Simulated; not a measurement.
C2H6Cl2O3Si2 (`O[SiH](Cl)/C=C\[Si](O)(O)Cl`). Total charge 0; spin multiplicity 1. The geometry is a stationary point of PBE0-D4/def2-TZVP. It is one conformer, not always the lowest.

```xyz
15

O     1.968    0.182    0.354
Si    1.516   -1.395    0.255
Cl    2.099   -2.417    1.938
C    -0.320   -1.601    0.108
C    -1.227   -0.637   -0.079
Si   -0.960    1.189   -0.275
O     0.177    1.650   -1.340
O    -2.397    1.778   -0.745
Cl   -0.459    1.979    1.585
H     1.682    0.676    1.131
H     2.251   -1.952   -0.897
H    -0.679   -2.629    0.191
H    -2.277   -0.930   -0.135
H     1.078    1.405   -1.098
H    -2.451    2.702   -0.993
```

Problem. What is the dipole moment at ωB97M-V/def2-TZVPP? (An estimate is asked.)

Solution. Computed: 0.88 D, with components (-0.64, 0.12, -0.59) D in this frame, pointing from negative to positive charge.

Problem. And with PBE, r2SCAN, B3LYP? (Estimate.)

Solution. The calculation gave: PBE 0.91 D, r2SCAN 0.93 D, B3LYP 0.89 D.

Problem. Give the Mulliken charges with ωB97M-V, PBE, B3LYP in def2-TZVPP. (Estimate.)

Solution. Computed: 
```csv
atom,ωB97M-V,PBE,B3LYP
O1,-0.42,-0.37,-0.42
Si2,0.56,0.53,0.63
Cl3,-0.21,-0.22,-0.25
C4,-0.22,-0.16,-0.20
C5,-0.23,-0.18,-0.22
Si6,0.69,0.60,0.74
O7,-0.37,-0.33,-0.38
O8,-0.37,-0.35,-0.39
Cl9,-0.24,-0.25,-0.28
H10,0.20,0.20,0.20
H11,-0.02,-0.06,-0.07
H12,0.12,0.10,0.11
H13,0.13,0.11,0.13
H14,0.20,0.20,0.20
H15,0.19,0.20,0.19
```

B3LYP here is the variant with VWN-RPA as its local correlation; programs differ in this.

Wall-clock times of runs on this molecule (15 atoms): B97M-V/def2-TZVPP single point, 9.5 s; PBE0-D4/def2-TZVPP single point, 9.5 s; wB97M-V/def2-TZVPP single point, 13 s; PBE0-D4/def2-TZVP relaxation, 53 s; PBE0-D4/def2-TZVP vibrational analysis, 3.6 min. They ran on one NVIDIA H100 GPU, with 3 threads (processor not recorded). Some GPUs were shared, so the times are rough. The program was a development build.
